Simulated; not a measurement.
Reactions of `CS[SiH](F)[SiH3]`.

Program: an electronic-structure code. Geometries: PBE0-D4/def2-TZVP. ΔE: electronic, gas phase. CCSD(T)/CBS is the MP2 limit (def2-TZVPP, def2-QZVPP) plus CCSD(T) − MP2 in def2-TZVPP, frozen cores. This one scheme is used for every species. Functionals use def2-TZVPP. Triplets are unrestricted, without spin–orbit coupling. Elements past krypton have def2 core potentials. For In, Se, Sn outer-core shells are correlated without core-valence functions, which leaves a few kJ/mol of doubt a bond. Scalar relativity is left out up to krypton. One conformer a species, not always the lowest. Close contacts that the SMILES don't draw, and that count in the energies: In···S 2.82 Å in `CS[SiH]([SiH3])[CH2][InH2]`.

```tsv
reaction	CCSD(T)/CBS(def2) (kcal/mol)
`CS[SiH](F)[SiH3]` + `O[SiH3]` → `F[SiH]([SiH3])O[SiH3]` + CH₃SH	-13.6
`CS[SiH](F)[SiH3]` + `[CH3][InH2]` → `CS[SiH]([SiH3])[CH2][InH2]` + H–F	?
`CS[SiH](F)[SiH3]` → `[CH2]` (triplet) + `F[SiH]([SiH3])S`	101.1
`CS[SiH](F)[SiH3]` + H₂O → `CS[SiH](O)F` + SiH₄	?
`CS[SiH](F)[SiH3]` + H₂ → `F[SiH2][SiH3]` + CH₃SH	12.6
`CS[SiH](F)[SiH3]` + H₂ → `CS[SiH2][SiH3]` + H–F	26.7
`CS[SiH](F)[SiH3]` + `[OH][SnH2][SeH]` → `C[O][SnH2][SeH]` + `F[SiH]([SiH3])S`	10.6
`CS[SiH](F)[SiH3]` + H₂S → `F[SiH]([SiH3])S` + CH₃SH	0.3
`CS[SiH](F)[SiH3]` → `CS[SiH3]` + `F[SiH]`	50.5
`CS[SiH](F)[SiH3]` + HCl → `F[SiH]([SiH3])Cl` + CH₃SH	?
```

**Question.** Fill in the missing values. (Estimate.)

**Answer.** The calculation gave: `CS[SiH](F)[SiH3]` + `[CH3][InH2]` → `CS[SiH]([SiH3])[CH2][InH2]` + H–F: +16.6 kcal/mol; `CS[SiH](F)[SiH3]` + H₂O → `CS[SiH](O)F` + SiH₄: -27.6 kcal/mol; `CS[SiH](F)[SiH3]` + HCl → `F[SiH]([SiH3])Cl` + CH₃SH: -8.2 kcal/mol.

Largest T1 diagnostic: 0.015, for `F[SiH]`.

Wall times of runs on species here (2 to 17 atoms): PBE0-D4/def2-TZVPP single point (22 runs), 0.05 to 8 s each on 2 to 4 threads, plus one NVIDIA H100 GPU for one of the runs; MP2/def2-QZVPP single point (13 runs), 4.3 to 42 s each on 2 to 4 threads, plus one NVIDIA H100 GPU for 2 of the runs. They ran on various AMD EPYC, Arm Neoverse and Intel Xeon processors (where recorded). Some hosts and some GPUs were shared, so the times are rough. The program was a development build.
